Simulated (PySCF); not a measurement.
Isomers of C4H8OSSi.

All values: PBE0/pcSseg-1 (PySCF) at GFN2-xTB geometries, gas phase, one conformer each.

Question: Rank by HOMO energy, highest first.
A. `[CH3:1][C:2]#[C:3][Si@:4]([CH3:5])([OH:6])[SH:7]` with C3–Si4–O6–H -74°, C3–Si4–S7–H -60°
B. `[CH2:1]=[CH:2][SiH2:3][O:4][C:5]([CH3:6])=[S:7]` with C1–C2–Si3–O4 179°, C2–Si3–O4–C5 180°, Si3–O4–C5–C6 180°
C. `[O:1]=[CH:2][C@H:3]1[CH2:4][S:5][CH2:6][SiH2:7]1` with O1–C2–C3–C4 -22°, C2–C3–C4–S5 159°, C3–C4–S5–C6 -51°, C4–S5–C6–Si7 39°, S5–C6–Si7–C3 -19°
D. `[CH2:1]=[CH:2][Si@@H:3]1[O:4][CH2:5][CH2:6][S:7]1` with C1–C2–Si3–O4 7°, C2–Si3–O4–C5 -135°, Si3–O4–C5–C6 39°, O4–C5–C6–S7 -45°, C5–C6–S7–Si3 29°

Answer: C (-6.47 eV), B (-6.63 eV), D (-6.76 eV), A (-7.09 eV).

Question: Rank by the highest Hirshfeld charge on any atom, lowest value first.
A. `[O:1]=[CH:2][C@H:3]1[CH2:4][S:5][CH2:6][SiH2:7]1` with O1–C2–C3–C4 -22°, C2–C3–C4–S5 159°, C3–C4–S5–C6 -51°, C4–S5–C6–Si7 39°, S5–C6–Si7–C3 -19°
B. `[CH2:1]=[CH:2][Si@@H:3]1[O:4][CH2:5][CH2:6][S:7]1` with C1–C2–Si3–O4 7°, C2–Si3–O4–C5 -135°, Si3–O4–C5–C6 39°, O4–C5–C6–S7 -45°, C5–C6–S7–Si3 29°
C. `[CH3:1][C:2]#[C:3][Si@:4]([CH3:5])([OH:6])[SH:7]` with C3–Si4–O6–H -74°, C3–Si4–S7–H -60°
D. `[CH2:1]=[C:2]([CH:3]=[O:4])[SiH2:5][S:6][CH3:7]` with C1–C2–C3–O4 176°, C1–C2–Si5–S6 -103°, C2–Si5–S6–C7 -86°
E. `[CH2:1]=[CH:2][O:3][SiH2:4][S:5][CH:6]=[CH2:7]` with C1–C2–O3–Si4 -2°, C2–O3–Si4–S5 180°, O3–Si4–S5–C6 179°, Si4–S5–C6–C7 0°

Answer: D (+0.301 e), A (+0.358 e), E (+0.378 e), B (+0.392 e), C (+0.430 e).

Question: Rank by the lowest Hirshfeld charge on any atom, highest value first.
A. `[CH2:1]=[CH:2][O:3][SiH2:4][S:5][CH:6]=[CH2:7]` with C1–C2–O3–Si4 -2°, C2–O3–Si4–S5 180°, O3–Si4–S5–C6 179°, Si4–S5–C6–C7 0°
B. `[CH2:1]=[CH:2][Si@@H:3]1[O:4][CH2:5][CH2:6][S:7]1` with C1–C2–Si3–O4 7°, C2–Si3–O4–C5 -135°, Si3–O4–C5–C6 39°, O4–C5–C6–S7 -45°, C5–C6–S7–Si3 29°
C. `[CH3:1][C:2]#[C:3][Si@:4]([CH3:5])([OH:6])[SH:7]` with C3–Si4–O6–H -74°, C3–Si4–S7–H -60°
D. `[CH2:1]=[CH:2][SiH2:3][O:4][C:5]([CH3:6])=[S:7]` with C1–C2–Si3–O4 179°, C2–Si3–O4–C5 180°, Si3–O4–C5–C6 180°

Answer: D (-0.164 e), A (-0.191 e), B (-0.226 e), C (-0.299 e).

All values together:

```
             SMILES  μ (D)  HOMO (eV)  LUMO (eV)  lowest IAO charge (e)  highest IAO charge (e)  lowest Hirshfeld charge (e)  highest Hirshfeld charge (e)
     C=CO[SiH2]SC=C   1.58      -6.66      -0.12             -0.579 (O)             +0.932 (Si)                   -0.191 (O)                   +0.378 (Si)
   C=C(C=O)[SiH2]SC   2.64      -6.71      -2.17             -0.496 (C)             +0.677 (Si)                   -0.194 (O)                   +0.301 (Si)
   C=C[Si@@H]1OCCS1   1.42      -6.76      -0.68             -0.642 (O)             +1.059 (Si)                   -0.226 (O)                   +0.392 (Si)
   CC#C[Si@](C)(O)S   2.56      -7.09       0.00             -0.780 (O)             +1.221 (Si)                   -0.299 (O)                   +0.430 (Si)
  C=CO[Si@@H](S)C=C   1.68      -7.16      -0.81             -0.579 (O)             +1.067 (Si)                   -0.191 (O)                   +0.397 (Si)
O=C[C@H]1CSC[SiH2]1   2.54      -6.47      -0.72             -0.628 (C)             +0.761 (Si)                   -0.230 (O)                   +0.358 (Si)
   C=C[SiH2]OC(C)=S   2.60      -6.63      -1.44             -0.534 (O)             +0.975 (Si)                   -0.164 (O)                   +0.385 (Si)
```

Conformers: `[CH2:1]=[CH:2][O:3][SiH2:4][S:5][CH:6]=[CH2:7]` with C1–C2–O3–Si4 -2°, C2–O3–Si4–S5 180°, O3–Si4–S5–C6 179°, Si4–S5–C6–C7 0°; `[CH2:1]=[C:2]([CH:3]=[O:4])[SiH2:5][S:6][CH3:7]` with C1–C2–C3–O4 176°, C1–C2–Si5–S6 -103°, C2–Si5–S6–C7 -86°; `[CH2:1]=[CH:2][Si@@H:3]1[O:4][CH2:5][CH2:6][S:7]1` with C1–C2–Si3–O4 7°, C2–Si3–O4–C5 -135°, Si3–O4–C5–C6 39°, O4–C5–C6–S7 -45°, C5–C6–S7–Si3 29°; `[CH3:1][C:2]#[C:3][Si@:4]([CH3:5])([OH:6])[SH:7]` with C3–Si4–O6–H -74°, C3–Si4–S7–H -60°; `[CH2:1]=[CH:2][O:3][Si@@H:4]([SH:5])[CH:6]=[CH2:7]` with C1–C2–O3–Si4 3°, C2–O3–Si4–S5 55°, O3–Si4–S5–H 156°, O3–Si4–C6–C7 159°; `[O:1]=[CH:2][C@H:3]1[CH2:4][S:5][CH2:6][SiH2:7]1` with O1–C2–C3–C4 -22°, C2–C3–C4–S5 159°, C3–C4–S5–C6 -51°, C4–S5–C6–Si7 39°, S5–C6–Si7–C3 -19°; `[CH2:1]=[CH:2][SiH2:3][O:4][C:5]([CH3:6])=[S:7]` with C1–C2–Si3–O4 179°, C2–Si3–O4–C5 180°, Si3–O4–C5–C6 180°.

Time and hardware: 7 timed runs behind this (PBE0/pcSseg-1 NMR shielding; inputs of 15 atoms) needed 28 to 57 s of wall time each (median 45 s), on one thread of various Arm Neoverse and Intel Xeon processors. The hosts were shared, so the times are rough.
